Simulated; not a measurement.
Basis sets compared for Cu(AsH3)(OMe) (CH6AsCuO). Total charge 0; singlet. Geometry r2SCAN-D4/def2-SVP. The program on 4 threads of Arm Neoverse N1 on a shared host; times are rough, and most runs start from earlier orbitals.

```xyz
10

Cu    0.1962   -0.0884    0.4648
As    1.2023   -2.0387    0.7679
H     0.4812   -3.3196    0.4076
H     1.6669   -2.4760    2.1410
H     2.4891   -2.3581    0.0364
O    -0.5897    1.4886    0.3135
C    -1.2122    2.0542   -0.7819
H    -0.5388    2.2081   -1.6581
H    -1.6125    3.0607   -0.5277
H    -2.0824    1.4693   -1.1635
```

Binding counts from free atoms (Cu doublet, As quartet, H doublet, O triplet, C triplet) in the same basis, without a counterpoise term.

| level | functions | energy (Eh) | HOMO (eV) | LUMO (eV) | binding per atom (eV) | wall time |
| --- | --- | --- | --- | --- | --- | --- |
| HF/STO-3G | 52 | -3944.2272 | -2.61 | 4.08 | – | 1.1 s |
| HF/def2-TZVP | 191 | -3989.3708 | -9.14 | 1.89 | 2.03 | 3.9 s |
| PBE-D4/def2-SVP | 121 | -3992.0062 | -4.05 | -1.24 | 3.21 | 1.9 s |
| PBE-D4/def2-TZVP | 191 | -3992.6751 | -4.44 | -1.48 | 3.15 | 3.6 s |
| r2SCAN-D4/def2-TZVP (with forces) | 191 | -3993.3034 | -4.62 | -1.30 | 3.12 | 8 s |
| PBE0-D4/def2-SVP | 121 | -3992.0792 | -5.33 | -0.48 | 3.10 | 3.1 s |
| PBE0-D4/def2-TZVP | 191 | -3992.7354 | -5.69 | -0.69 | 3.05 | 6.5 s |

Task: Estimate the rows for PBE-D4/def2-TZVPD, r2SCAN-D4/def2-TZVPD, PBE0-D4/def2-TZVPD.

Result: 
```json
{"level": "PBE-D4/def2-TZVPD", "functions": "233", "energy (Eh)": "-3992.6794", "HOMO (eV)": "-4.56", "LUMO (eV)": "-1.67", "binding per atom (eV)": "3.16", "wall time": "4.8 s"}
{"level": "r2SCAN-D4/def2-TZVPD", "functions": "233", "energy (Eh)": "-3993.3070", "HOMO (eV)": "-4.71", "LUMO (eV)": "-1.46", "binding per atom (eV)": "3.12", "wall time": "11 s"}
{"level": "PBE0-D4/def2-TZVPD", "functions": "233", "energy (Eh)": "-3992.7391", "HOMO (eV)": "-5.79", "LUMO (eV)": "-0.93", "binding per atom (eV)": "3.06", "wall time": "8 s"}
```
